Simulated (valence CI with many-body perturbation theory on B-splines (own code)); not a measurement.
## E1 transitions of At⁷¹⁺

Level of theory: configuration interaction combined with many-body perturbation theory (CI+MBPT): four valence electrons over a frozen Dirac-Fock core [Ne], a basis of 11 s, 11 p, 10 d, 8 f, 5 g, 2 h functions for each j, with the one-electron correlation potential Σ1, the two-electron term Σ2, the three-electron term Σ3, Breit, model QED; selected CI, second order for the rest, scaled by the run's own slope (own B-spline code, finite nucleus).

The last digits are not significant, and no measured levels were compared; by estimate large intervals hold to a few tenths of a per cent, small ones and those within an open d or f shell to about a per cent. Among the levels kept, up to 580 cm⁻¹ of a level comes from second order outside the variational space, and about a tenth of that is noise between levels of different J, which matters for small intervals.

Lines 51 to 100 of 549 in falling wavelength, among levels below 2937.2 eV, chosen from the strongest by gf and those to the six lowest levels. Wavelengths and rates use the calculated energies. Electric multipoles are in the length gauge with retardation, E1 and E2 with the static RPA response of the core. Weak lines are less certain than strong ones. Lines between different terms over intervals too small for the method are left out, as are lines whose strength nearly cancels. The highest levels of a list are the least certain.

Levels are named by their leading jj configuration (3d3/2^4 stands for four electrons in 3d with j = 3/2), which in mixed levels can hold well under half, so a name can repeat and another be missing. Letters in brackets count levels of one name in rising energy.

| λ vac (nm) | Upper | Lower | A (s⁻¹) | S (a.u.) with core polarisation | S without |
| --- | --- | --- | --- | --- | --- |
| 5.149 | (3p1/2^2 3d5/2^2) J=2 | (3s 3p1/2 3d5/2^2) J=3 [a] | 1.07e+11 | 3.60e-02 | 3.65e-02 |
| 5.142 | (3s 3p1/2 3p3/2 3d5/2) J=3 [c] | (3s^2 3p3/2 3d5/2) J=4 | 4.78e+10 | 2.25e-02 | 2.28e-02 |
| 5.099 | (3p1/2^2 3d3/2 3d5/2) J=4 | (3s 3p1/2 3d3/2 3d5/2) J=4 [b] | 3.96e+10 | 2.33e-02 | 2.36e-02 |
| 5.088 | (3s 3p1/2^2 3p3/2) J=1 | (3s^2 3p1/2 3p3/2) J=1 | 2.29e+10 | 4.47e-03 | 4.53e-03 |
| 5.069 | (3s 3p1/2 3p3/2 3d5/2) J=4 [c] | (3s^2 3p3/2 3d5/2) J=4 | 2.81e+10 | 1.63e-02 | 1.65e-02 |
| 5.066 | (3p1/2^2 3d5/2^2) J=4 | (3s 3p1/2 3d5/2^2) J=5 | 1.00e+11 | 5.80e-02 | 5.88e-02 |
| 5.058 | (3s 3p1/2 3p3/2 3d3/2) J=2 [d] | (3s^2 3p3/2 3d3/2) J=3 | 4.85e+10 | 1.55e-02 | 1.57e-02 |
| 5.035 | (3p1/2^2 3d3/2 3d5/2) J=4 | (3s 3p1/2 3d3/2 3d5/2) J=5 | 1.03e+11 | 5.85e-02 | 5.93e-02 |
| 5.033 | (3s 3p1/2^2 3d3/2) J=2 | (3s 3p1/2^2 3p3/2) J=1 | 1.28e+10 | 4.02e-03 | 4.08e-03 |
| 5.004 | (3p1/2 3p3/2^2 3d3/2) J=2 [b] | (3s 3p3/2^2 3d3/2) J=3 [a] | 5.70e+10 | 1.76e-02 | 1.79e-02 |
| 4.998 | (3p1/2^2 3p3/2 3d3/2) J=2 | (3s 3p1/2 3p3/2 3d3/2) J=3 [a] | 5.32e+10 | 1.64e-02 | 1.66e-02 |
| 4.979 | (3p1/2 3p3/2^2 3d3/2) J=3 [b] | (3s 3p3/2^2 3d3/2) J=4 | 8.62e+10 | 3.68e-02 | 3.72e-02 |
| 4.979 | (3p1/2^2 3p3/2 3d5/2) J=4 | (3s 3p1/2 3p3/2 3d5/2) J=5 | 8.52e+10 | 4.67e-02 | 4.73e-02 |
| 4.977 | (3p1/2^2 3d3/2 3d5/2) J=3 | (3s 3p1/2 3d3/2 3d5/2) J=2 [a] | 3.33e+10 | 1.42e-02 | 1.44e-02 |
| 4.951 | (3p1/2^2 3d3/2^2) J=2 | (3s 3p1/2 3d3/2^2) J=2 [a] | 6.46e+10 | 1.93e-02 | 1.96e-02 |
| 4.948 | (3s 3p1/2 3d3/2 3d5/2) J=2 [a] | (3s 3p1/2 3p3/2 3d5/2) J=3 [b] | 4.91e+10 | 1.47e-02 | 1.49e-02 |
| 4.941 | (3p1/2^2 3d3/2 3d5/2) J=3 | (3s 3p1/2 3d3/2 3d5/2) J=4 [a] | 9.30e+10 | 3.87e-02 | 3.93e-02 |
| 4.934 | (3s 3p1/2 3d3/2 3d5/2) J=5 | (3s 3p1/2 3p3/2 3d5/2) J=4 [c] | 1.65e+10 | 1.08e-02 | 1.09e-02 |
| 4.930 | (3p1/2^2 3p3/2^2) J=2 | (3s 3p1/2 3p3/2^2) J=3 | 1.01e+11 | 2.97e-02 | 3.01e-02 |
| 4.928 | (3p1/2^2 3p3/2 3d3/2) J=3 | (3s 3p1/2 3p3/2 3d3/2) J=4 | 1.11e+11 | 4.60e-02 | 4.66e-02 |
| 4.927 | (3s^2 3p1/2 3d3/2) J=2 | (3s^2 3p1/2 3p3/2) J=2 | 1.54e+10 | 4.56e-03 | 4.61e-03 |
| 4.897 | (3p1/2^2 3d3/2^2) J=2 | (3p1/2^2 3p3/2 3d3/2) J=3 | 7.01e+10 | 2.03e-02 | 2.06e-02 |
| 4.880 | (3p1/2^2 3d3/2 3d5/2) J=2 | (3p1/2^2 3p3/2 3d5/2) J=3 | 5.27e+10 | 1.51e-02 | 1.53e-02 |
| 4.870 | (3p1/2^2 3p3/2 3d5/2) J=3 | (3s 3p1/2 3p3/2 3d5/2) J=4 [b] | 5.19e+10 | 2.07e-02 | 2.10e-02 |
| 4.734 | (3p1/2^2 3p3/2 3d3/2) J=1 | (3p1/2^2 3p3/2^2) J=2 | 1.07e+11 | 1.68e-02 | 1.70e-02 |
| 4.726 | (3s^2 3p1/2 3d3/2) J=2 | (3s^2 3p1/2 3p3/2) J=1 | 2.89e+08 | 7.53e-05 | 7.59e-05 |
| 4.704 | (3p1/2^2 3d5/2^2) J=4 | (3s 3p1/2 3d5/2^2) J=4 [a] | 2.25e+10 | 1.04e-02 | 1.05e-02 |
| 4.631 | (3s 3p1/2^2 3d3/2) J=1 | (3s 3p1/2^2 3p3/2) J=2 | 8.49e+09 | 1.25e-03 | 1.26e-03 |
| 4.579 | (3s 3p1/2 3d3/2 3d5/2) J=4 [b] | (3s 3p1/2 3p3/2 3d5/2) J=4 [b] | 2.89e+10 | 1.23e-02 | 1.25e-02 |
| 4.485 | (3p1/2^2 3p3/2 3d5/2) J=4 | (3s 3p1/2 3p3/2 3d5/2) J=4 [a] | 4.75e+10 | 1.90e-02 | 1.93e-02 |
| 4.479 | (3s 3p1/2^2 3d3/2) J=2 | (3s 3p1/2^2 3p3/2) J=2 | 1.56e+10 | 3.46e-03 | 3.50e-03 |
| 4.261 | (3p1/2^2 3d3/2 3d5/2) J=4 | (3p1/2^2 3p3/2 3d5/2) J=4 | 3.73e+10 | 1.28e-02 | 1.30e-02 |
| 4.221 | (3s 3p1/2 3d3/2 3d5/2) J=5 | (3s 3p1/2 3p3/2 3d5/2) J=5 | 2.49e+10 | 1.02e-02 | 1.03e-02 |
| 4.028 | (3s^2 3p1/2 3d3/2) J=1 | (3s^2 3p1/2 3p3/2) J=2 | 1.06e+10 | 1.03e-03 | 1.05e-03 |
| 3.893 | (3s^2 3p1/2 3d3/2) J=1 | (3s^2 3p1/2 3p3/2) J=1 | 2.94e+09 | 2.57e-04 | 2.59e-04 |
| 3.401 | (3s 3p1/2 3d5/2^2) J=4 [b] | (3s^2 3d3/2 3d5/2) J=3 | 4.36e+10 | 7.61e-03 | 7.69e-03 |
| 3.317 | (3s 3p1/2 3d3/2 3d5/2) J=3 [d] | (3s^2 3d3/2^2) J=2 | 7.04e+10 | 8.88e-03 | 8.97e-03 |
| 3.168 | (3s 3p1/2^2 3d5/2) J=3 | (3s^2 3p1/2 3d3/2) J=2 | 2.44e+09 | 2.68e-04 | 2.70e-04 |
| 3.126 | (3s 3p1/2 3d5/2^2) J=4 [a] | (3s 3p1/2 3p3/2 3d5/2) J=3 [c] | 5.99e+10 | 8.13e-03 | 8.22e-03 |
| 3.065 | (3s 3p1/2 3d5/2^2) J=3 [b] | (3s 3p1/2 3p3/2 3d5/2) J=2 [d] | 3.72e+11 | 3.70e-02 | 3.74e-02 |
| 3.041 | (3s 3p1/2 3d3/2 3d5/2) J=3 [b] | (3s 3p1/2 3p3/2 3d3/2) J=3 [c] | 1.05e+11 | 1.02e-02 | 1.04e-02 |
| 3.034 | (3s 3p1/2 3d5/2^2) J=3 [a] | (3s 3p1/2 3p3/2 3d5/2) J=2 [c] | 1.26e+11 | 1.21e-02 | 1.23e-02 |
| 3.027 | (3s 3p1/2 3d5/2^2) J=2 [b] | (3s 3p1/2 3p3/2 3d5/2) J=2 [d] | 1.05e+11 | 7.18e-03 | 7.26e-03 |
| 3.011 | (3s 3p1/2 3d5/2^2) J=4 [b] | (3s 3p1/2 3p3/2 3d5/2) J=3 [d] | 4.93e+11 | 5.98e-02 | 6.04e-02 |
| 3.010 | (3s 3p1/2 3d5/2^2) J=5 | (3s 3p1/2 3p3/2 3d5/2) J=4 [c] | 2.32e+11 | 3.43e-02 | 3.46e-02 |
| 3.007 | (3s 3p1/2 3d3/2 3d5/2) J=4 [b] | (3s 3p1/2 3p3/2 3d3/2) J=3 [c] | 2.56e+11 | 3.09e-02 | 3.12e-02 |
| 3.000 | (3s 3p1/2 3p3/2 3d5/2) J=2 [b] | (3s 3p1/2 3p3/2^2) J=2 [b] | 1.48e+11 | 9.88e-03 | 9.99e-03 |
| 2.994 | (3s 3p1/2 3d5/2^2) J=4 [a] | (3s 3p1/2 3p3/2 3d5/2) J=3 [b] | 1.15e+11 | 1.38e-02 | 1.39e-02 |
| 2.989 | (3s 3p1/2 3d3/2 3d5/2) J=2 [b] | (3s 3p1/2 3p3/2 3d3/2) J=1 [c] | 1.23e+11 | 8.09e-03 | 8.18e-03 |
| 2.985 | (3s 3p1/2 3d5/2^2) J=3 [b] | (3s 3p1/2 3p3/2 3d5/2) J=2 [c] | 2.96e+11 | 2.72e-02 | 2.75e-02 |

Run time: the run behind this took 2.3 min on one thread of Intel Xeon Platinum 8259CL (Skylake/Cascade Lake). The host was shared with other jobs.
